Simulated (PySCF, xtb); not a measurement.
Precursor series Ti CH3-H. Isolated molecules, 0 K electronic values unless said otherwise.

Quantity: redistribution energy (mixed species minus the weighted end members), in eV.

Level 1: B3LYP/3-21G // PBE-D3(BJ)/def2-SVP (PySCF)
Level 2: PBE/6-31G* (LANL2DZ on Ti) // PBE-D3(BJ)/def2-SVP (PySCF)
Level 3: SVWN5/6-31G* (LANL2DZ on Ti) // PBE-D3(BJ)/def2-SVP (PySCF)
Level 4: GFN2-xTB (xtb)

| species | level 1 | level 2 | level 3 | level 4 |
|---|---|---|---|---|
| 1 of 4 CH3 replaced by H: [Ti(CH3)3(H)] | -0.109 | -0.139 | -0.178 | 0.002 |
| 3 of 4 CH3 replaced by H: [Ti(CH3)(H)3] | -0.122 | -0.157 | -0.195 | -0.086 |
